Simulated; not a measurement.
Reactions of C$_{2}$H$_{8}$O$_{3}$Si$_{2}$ (`O[SiH2]C=C[SiH](O)O`).

Program: an electronic-structure code. Geometries: PBE0-D4/def2-TZVP. ΔE: electronic, gas phase. CBS: MP2 limit from def2 TZ/QZ plus the TZ coupled-cluster correction, frozen cores. This one scheme is used for every species. Double bonds are as drawn, so ΔE can hold a change between cis and trans. Functionals use def2-TZVPP. B3LYP here is the variant with VWN-RPA as its local correlation; programs differ in this. For Ge, Se outer-core shells are correlated without core-valence functions, which leaves a few kJ/mol of doubt a bond. Scalar relativity is left out up to krypton. Each species was taken in one conformer, which may not be the lowest.

```csv
reaction,B3LYP-D4 (kJ/mol)
`O[SiH2]/C=C\[SiH](O)O` + `C[N]([SiH3])[GeH3]` → `C[N]([GeH3])[SiH2]O` + `O[SiH](O)/C=C/[SiH3]`,-9
`O[SiH2]/C=C\[SiH](O)O` + `CN[SiH2]F` → `CN([SiH2]F)[SiH](O)O` + `C=C[SiH2]O`,-60
`O[SiH2]/C=C\[SiH](O)O` + `CO[SiH2]N[SiH2]F` → `CO[SiH2]N[SiH2]O` + `O[SiH](O)/C=C\[SiH2]F`,2
`O[SiH2]/C=C\[SiH](O)O` + `[SH][GeH3]` → `O[SiH2][S][GeH3]` + `C=C[SiH](O)O`,-64
`O[SiH2]/C=C\[SiH](O)O` + H₂Se → `O[SiH2]/C=C/[SeH]` + `O[SiH2]O`,43
`O[SiH2]/C=C\[SiH](O)O` + `[OH][AlH2]` → `O[SiH2][O][AlH2]` + `C=C[SiH](O)O`,-126
`O[SiH2]/C=C\[SiH](O)O` + `[SiH3]Cl` → `O[SiH](O)/C=C\[SiH2]Cl` + `O[SiH3]`,4
`O[SiH2]/C=C\[SiH](O)O` + `N=CF` → `O[SiH2]/N=C/F` + `C=C[SiH](O)O`,-58
`O[SiH2]/C=C\[SiH](O)O` + `O[SiH2]C#C[SiH3]` → `O[SiH](O)C#C[SiH3]` + `O[SiH2]/C=C\[SiH2]O`,-1
`O[SiH2]/C=C\[SiH](O)O` + H–F → `O[SiH](O)F` + `C=C[SiH2]O`,-152
```

Task: Give the CCSD(T)/CBS values in the same order. (Estimate.)

Result: the program gave: -15, -67, 1, -72, 40, -131, 1, -61, -1, -155 kJ/mol.

Largest T1 diagnostic: 0.013, for `N=CF`.

Wall-clock times of runs on species here (2 to 15 atoms): B3LYP-D4/def2-TZVPP single point (28 runs), 0.25 to 33 s each on 2 to 4 threads, plus one NVIDIA H100 GPU for 10 of the runs; PBE0-D4/def2-TZVP vibrational analysis (17 runs), 1.2 s to 9.5 min each on 2 to 4 threads, plus one NVIDIA H100 GPU for one of the runs. They ran on various AMD EPYC and Arm Neoverse processors (where recorded). Some hosts and some GPUs were shared, so the times are rough. The program was a development build.
